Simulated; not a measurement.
Results of a calculation; reference values are marked as such.
Numerical settings for neutral einsteinium, [Rn] 5f11 7s2. Level of theory: Dirac Kohn-Sham, PBEsol, spin-unpolarised, spherical densities, finite nucleus; open shells are shared between the two j in proportion to 2j + 1; Fermi nuclear charge, rms radius 5.85 fm (estimated from 0.836 A^(1/3) + 0.57 fm) (a radial shooting solver on a logarithmic mesh with Libxc functionals). The defaults (mesh step 0.008 in ln r, mesh end at 40 bohr or more with all orbitals vanishing there, Anderson mixing 0.5 over 9 steps, residual threshold near 1e-9 with the energy settled to 1e-9 hartree or 1e-11 of itself, here a cap of 58 iterations) give E = -33961.623 hartree and 5f7/2 at -3.677 eV in 16 iterations. Run on one thread of a shared host, so times are rough (Intel(R) Xeon(R) Platinum 8488C): 0.25 s of CPU time, 0.25 s wall, 16 iterations on 2440 mesh points. Changes against that run (0 stands for a change within the tolerance of the run):

setting,iterations,converged,E (mhartree),e(5f7/2) (meV),CPU (s)
mesh step in ln r 0.003,16,yes,0,0,0.63
mesh step in ln r 0.12,4,no,diverged,-,0.02
mesh step in ln r 0.012,16,yes,0,0,0.18
mesh end (bohr) 2,13,level above zero,+2.5e+04,+7.03e+04,0.18
mesh end (bohr) 400,16,yes,0,0,0.26
residual threshold 0.01,9,yes,0,+4.61,0.22
residual threshold 1e-13,22,yes,0,0,0.31
mixing 0.05,39,no,diverged,-,1.1
"linear mixing, mixing 0.2",58,no,0,+0.00352,0.88
"linear mixing, mixing 0.5",50,yes,0,0,0.87
mixing history 3,21,yes,0,0,0.41
iteration cap 5,5,no,+8.95,-924,0.15

Settled on a wrong energy, with an occupied level pushed above zero by the early mesh end: mesh end (bohr) 2 (+25 hartree). Apart from these: no run marked as converged misses the energy by more than 1 mhartree. A mesh that ends early acts as a hard wall.
